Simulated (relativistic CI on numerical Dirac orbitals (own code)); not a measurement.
One change at a time: No XXIX

Base calculation: Dirac-Coulomb-Breit CI, KLI orbitals optimised for each configuration, QED by a radiative potential, unscaled Slater integrals.

Configuration list (outside the closed core [Kr] 4d10 4f14): 5s²5p⁶5d⁶, 5s²5p⁶5d⁵5f, 5s²5p⁵5d⁷, 5s²5p⁴5d⁸, 5s²5p⁶5d⁵6s, 5s²5p⁶5d⁵5g, 5s5p⁶5d⁷, 5s²5p⁶5d⁵6p, 5s²5p⁶5d⁴5f6s, 5s²5p⁶5d⁴6s², 5p⁶5d⁸, 5s²5p⁶5d⁵6d, 5s²5p⁶5d⁵7s, 5s5p⁶5d⁶6s, 5s5p⁶5d⁵6s², 5p⁶5d⁷6s. Levels of other configurations are missing.

Variants: (1) QED terms removed; (2) Breit term removed. Shifts of the energy above 5s²5p⁶5d⁶ ³F4, in cm⁻¹, for the lowest level and the first level of each name with at least 55 % of one term (blank where a level changes its place among those of its configuration and J or its character, or is not in the variant):

| Level | Base | Δ(1) | Δ(2) |
| --- | --- | --- | --- |
| 5s²5p⁶5d⁶ ³F4 | 0 | 0 | 0 |
| 5s²5p⁶5d⁶ ⁵D3 | 149277 | -352 | +2565 |
| 5s²5p⁶5d⁶ ³G5 | 174610 | -344 | +2829 |
| 5s²5p⁶5d⁶ ³H6 | 177535 | -346 | +3005 |
| 5s²5p⁶5d⁶ ³P1 | 217000 | -345 | +2496 |
| 5s²5p⁶5d⁶ ³F3 | 223767 | -338 | +2621 |
| 5s²5p⁶5d⁶ ⁵D2 | 312423 | -691 | +5098 |
| 5s²5p⁶5d⁶ ⁵D0 | 318046 | -689 | +4997 |
| 5s²5p⁶5d⁶ ³H5 | 340992 | -694 | +5513 |
| 5s²5p⁶5d⁶ ¹I6 | 351852 | -693 | +5710 |
| 5s²5p⁶5d⁶ ¹D2 | 435832 | -675 | +5207 |
| 5s²5p⁶5d⁶ ¹S0 | 472655 | -681 | +5171 |
| 5s²5p⁵5d⁷ ⁵G°6 | 1204640 | +1495 | +5179 |
| 5s²5p⁵5d⁷ ³P°0 | 1224190 | +1492 | +4729 |

At this charge energies of transitions that change n are usually good to better than 1 %, and those within a shell (Δn = 0) to a few per cent. Terms inside the open d or f shell come out 10 to 20 % too wide with unscaled integrals.

Ionisation energy from the two ground configurations alone: base 840.122 eV; Breit term removed 840.478 eV. The NIST ASD value (theoretical) is 840 eV.

LS names give the leading component of a level, which can be under half, so a name can repeat, a term be missing and a line seem to break the LS rules.

Time and hardware: 3 timed runs behind this took 4.2 to 4.8 s of wall time each, on one thread (processor not recorded).
